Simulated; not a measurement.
System: CClF, charge 0, singlet. The singlet is this carbene's ground state. CClF (SMILES Cl[C]F).
B3LYP-D3(BJ)/def2-TZVP minimum from the program:
```xyz
3

F     -1.4677    -0.2909     0.0321
C     -0.5979     0.6705    -0.0192
Cl     0.9880    -0.0826    -0.0102
```
Charge 0, spin multiplicity 1.

Total energies in cc-pV(T+d)Z, 18 correlated electrons, 7 frozen orbitals. Open shells are spin-unrestricted; no spin-orbit coupling. Correlated methods leave the cores frozen. No relativity. The restricted determinant of CClF is unstable towards broken spin symmetry. UCCSD(T) starts from the lower, broken-symmetry determinant (⟨S²⟩ = 0.35), and all other rows use the restricted one.

```tsv
method	program	energy (Eh)	minus CCSDT(Q) (mEh)
HF	unnamed code	-596.77642	626.78
MP2	unnamed code	-597.35094	52.26
CCSD	unnamed code	-597.37457	28.63
CCSD(T)	unnamed code	-597.40072	2.48
UCCSD(T)	unnamed code	-597.40005	3.15
CCSDT(Q)	unnamed code	-597.40320	0.00
```

Rough core times of the program's runs on a shared machine: CCSD(T) under 20 s, UCCSD(T) under 20 s, CCSDT(Q) 7 min.
